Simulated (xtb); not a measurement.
imidazole (C₃H₄N₂), SMILES c1c[nH]cn1. All values are semi-empirical tight-binding results from xtb (GFN2-xTB unless named), good for trends rather than for accurate numbers. Geometry optimised at GFN2-xTB.

Computed properties:
```yaml
point_group_as_xtb_finds_it: Cs
orbital_gap: 4.71 eV
dipole_moment: 3.87 D
zero_point_energy: 43.4 kcal/mol
G − E(el) at 298.15 K (modified RRHO): 26.9 kcal/mol
static polarisability (D4 model): 49.8 bohr³
solvation energy, GFN2-xTB/ALPB(water): -5.5 kcal/mol
solvation energy, GFN2-xTB/ALPB(methanol): -6.2 kcal/mol
```

Computed IR lines (harmonic; lines under 4 % of the strongest left out, lines within 3 cm⁻¹ merged):
ν (cm⁻¹): 573 (m), 622 (vs), 762 (w), 801 (w), 838 (w), 874 (w), 888 (w), 1061 (m), 1075 (m), 1168 (w), 1216 (m), 1345 (m), 1450 (vs), 1527 (s), 3171 (m), 3186 (m), 3466 (w) (against the strongest line: vs over 80 %, s over 45 %, m over 15 %, w over 4 %, vw less)
